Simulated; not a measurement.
Values are calculated unless marked as measured or tabulated.
Correlation energies from several functionals, in hartree. Species: Ne3+ [He] 2s2 2p3; As [Ar] 3d10 4s2 4p3; Mg11+ 1s1. Code: a radial shooting solver on a logarithmic mesh with Libxc functionals. Model: non-relativistic Kohn-Sham, LDA (Slater exchange, Perdew-Wang correlation), spin-polarised, spherical densities, point nucleus. Every spin shell is full or empty, so the densities are truly spherical. Functionals are evaluated on that one density, not self-consistently.

functional      Ne3+       As       Mg11+
PW92        -0.50977  -2.9269   -0.052331
VWN5        -0.51271  -2.9410   -0.052251
Wigner      -0.28113  -1.6714           0
PBE         -0.19873  -1.5570  -0.0061361
PBEsol      -0.24085  -1.7842  -0.0087213
P86         -0.22179  -1.7715  -0.0091014
PW91        -0.22488  -1.6908  -0.0094777
Tao-Mo      -0.17219  -1.4850           0

Time and hardware: 3 timed runs behind this took 0.04 to 0.16 s of wall time each, on one thread (processor not recorded).
